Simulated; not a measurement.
Species: Fm. Configuration: [Rn] 5f12 7s2.

Calculated with a radial shooting solver on a logarithmic mesh with Libxc functionals: scalar-relativistic Kohn-Sham, r2SCAN, spin-polarised, spherical densities, finite nucleus; open shells are filled with parallel spins first (spin-orbit coupling, left out, can overturn this in heavy ions); meta-GGA in the generalised Kohn-Sham scheme; Fermi nuclear charge, rms radius 5.89 fm (estimated from 0.836 A^(1/3) + 0.57 fm).

Energy parts (eV):
part                       energy
total                  -944151.08
kinetic                1153664.73
electron-nucleus      -2430223.21
Hartree                 347388.86
exchange-correlation    -14981.48

Orbitals (lengths in bohr, moments of r in powers of bohr; r(max) is where P^2 peaks):
| orbital | occ. | eigenvalue (eV) | <r^2> | r(max) | <1/r> | <r^4> |
|---|---|---|---|---|---|---|
| 1s up | 1 | -142711.0 | 0.0002050 | 0.006917 | 143.7 | 1.240e-07 |
| 1s down | 1 | -142711.0 | 0.0002050 | 0.006917 | 143.7 | 1.240e-07 |
| 2s up | 1 | -27616.01 | 0.003025 | 0.04224 | 33.97 | 0.00001624 |
| 2s down | 1 | -27616.01 | 0.003025 | 0.04224 | 33.97 | 0.00001624 |
| 2p up | 3 | -22195.43 | 0.002845 | 0.03707 | 26.92 | 0.00001626 |
| 2p down | 3 | -22195.42 | 0.002845 | 0.03707 | 26.92 | 0.00001626 |
| 3s up | 1 | -7169.608 | 0.01941 | 0.1203 | 12.41 | 0.0005701 |
| 3s down | 1 | -7169.195 | 0.01941 | 0.1203 | 12.42 | 0.0005700 |
| 3p up | 3 | -5689.070 | 0.02160 | 0.1252 | 10.46 | 0.0007310 |
| 3p down | 3 | -5688.627 | 0.02160 | 0.1252 | 10.46 | 0.0007309 |
| 3d up | 5 | -4563.132 | 0.01816 | 0.1029 | 9.591 | 0.0005733 |
| 3d down | 5 | -4562.792 | 0.01816 | 0.1029 | 9.591 | 0.0005732 |
| 4s up | 1 | -1920.032 | 0.08797 | 0.2669 | 5.436 | 0.01103 |
| 4s down | 1 | -1919.846 | 0.08798 | 0.2669 | 5.435 | 0.01103 |
| 4p up | 3 | -1436.811 | 0.1051 | 0.2892 | 4.674 | 0.01603 |
| 4p down | 3 | -1436.704 | 0.1051 | 0.2892 | 4.673 | 0.01603 |
| 4d up | 5 | -1005.611 | 0.1138 | 0.2917 | 4.212 | 0.01975 |
| 4d down | 5 | -1005.469 | 0.1138 | 0.2917 | 4.211 | 0.01974 |
| 4f up | 7 | -570.2930 | 0.1078 | 0.2500 | 3.868 | 0.02014 |
| 4f down | 7 | -569.9608 | 0.1078 | 0.2501 | 3.868 | 0.02012 |
| 5s up | 1 | -441.6594 | 0.3618 | 0.5446 | 2.499 | 0.1826 |
| 5s down | 1 | -440.5777 | 0.3611 | 0.5442 | 2.503 | 0.1818 |
| 5p up | 3 | -287.9114 | 0.4663 | 0.6092 | 2.126 | 0.3090 |
| 5p down | 3 | -286.4198 | 0.4653 | 0.6086 | 2.130 | 0.3078 |
| 5d up | 5 | -140.1643 | 0.6288 | 0.6783 | 1.789 | 0.5952 |
| 5d down | 5 | -138.4167 | 0.6283 | 0.6775 | 1.792 | 0.5953 |
| 5f up | 7 | -5.8690 | 1.540 | 0.8227 | 1.218 | 5.932 |
| 5f down | 5 | -4.3139 | 1.625 | 0.8236 | 1.204 | 7.162 |
| 6s up | 1 | -61.8609 | 1.763 | 1.143 | 1.060 | 4.509 |
| 6s down | 1 | -60.5684 | 1.781 | 1.145 | 1.053 | 4.612 |
| 6p up | 3 | -26.2320 | 2.899 | 1.394 | 0.8083 | 13.05 |
| 6p down | 3 | -25.4407 | 2.949 | 1.400 | 0.8007 | 13.57 |
| 6d up | 0 | -0.3479 | 17.29 | 2.348 | 0.3657 | 755.1 |
| 6d down | 0 | -0.2047 | 18.32 | 2.447 | 0.3528 | 810.5 |
| 7s up | 1 | -4.1696 | 17.16 | 3.259 | 0.3199 | 469.5 |
| 7s down | 1 | -4.0880 | 17.61 | 3.297 | 0.3159 | 495.6 |
| 7p up | 0 | -0.5791 | 35.69 | 4.653 | 0.2207 | 2316 |
| 7p down | 0 | -0.5671 | 35.18 | 4.717 | 0.2198 | 2088 |

The highest occupied level is 7s down at -4.088 eV. The density falls to 0.001 e/bohr^3 at r = 5.06 bohr. Spin moment in Bohr magnetons: 2. Summed over all electrons, <r^2> = 88.39 bohr^2, which gives a Langevin (diamagnetic) susceptibility term of -70 x 10^-6 cm^3/mol.

Run time: the run behind this took 0.41 s of wall time on one thread (processor not recorded).
